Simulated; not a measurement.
The multiplicity was assumed; other spin states weren't computed. def2 core potentials replace the inner electrons of Rh. The geometry has D4h symmetry (within 0.05 Å) and had no frequency check at the DFT level, so a distortion to lower symmetry isn't ruled out.

**Rh2(HCO2)4 (charge 0, multiplicity 1)**

Method: the program with PBE0-D3(BJ)/def2-TZVP // r2SCAN-D4/def2-SVP.

```yaml
HOMO: -6.80 eV
dipole_moment: 0.00 D
LUMO: -3.30 eV
HOMO–LUMO gap: 3.50 eV
total_energy: -977.4748 Ha
```

```xyz
18

Rh     0.0007    -0.0019     1.1843
Rh    -0.0007     0.0020    -1.1842
O      2.0345    -0.0039     1.1313
O      2.0332    -0.0002    -1.1335
C      2.5947    -0.0025    -0.0014
H      3.7032    -0.0035    -0.0021
O      0.0026     2.0320     1.1357
O      0.0014     2.0357    -1.1290
C      0.0025     2.5947     0.0043
H      0.0035     3.7032     0.0061
O     -2.0332     0.0001     1.1335
O     -2.0345     0.0039    -1.1312
C     -2.5947     0.0025     0.0015
H     -3.7032     0.0035     0.0021
O     -0.0014    -2.0357     1.1290
O     -0.0026    -2.0320    -1.1357
C     -0.0026    -2.5947    -0.0043
H     -0.0035    -3.7031    -0.0061
```
Charge 0, spin multiplicity 1.
